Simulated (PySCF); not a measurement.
C2H11NSi2, SMILES C[SiH2]N[SiH2]C.

Geometry: PBE0-D3(BJ)/def2-SVP. One conformer was computed; it need not be the lowest.

Two levels are set side by side: PBE/def2-TZVP (PySCF) and CAM-B3LYP/def2-TZVP (PySCF). Same geometry, gas phase. Differences are taken from unrounded values.

```json
[
 {"quantity": "orbital gap (eV)", "CAM-B3LYP": "9.92"},
 {"quantity": "highest occupied level (eV)", "CAM-B3LYP": "-8.57"},
 {"quantity": "lowest empty level (eV)", "CAM-B3LYP": "1.35"},
 {"quantity": "dipole moment (D)", "CAM-B3LYP": "1.47"},
 {"quantity": "mean polarisability (bohr³)", "CAM-B3LYP": "82.9"}
]
```

Q: What does PBE give, and how far is it from CAM-B3LYP? (Estimate from the structure and the level; the computed values follow.)

A: 
```csv
quantity,PBE,PBE minus CAM-B3LYP
orbital gap (eV),5.48,-4.43
highest occupied level (eV),-5.88,2.69
lowest empty level (eV),-0.40,-1.74
dipole moment (D),1.56,0.08
mean polarisability (bohr³),87.6,4.6
```

PBE's occupied levels lie high since its potential decays too fast outside the molecule; exact exchange lowers them and widens the gap. PBE's more diffuse valence density responds more strongly to a field. Differences between two approximate levels are no errors against the true value.

Rough cost on one machine, each run with all the roots and properties that it gave: CAM-B3LYP against PBE within a factor of 2.
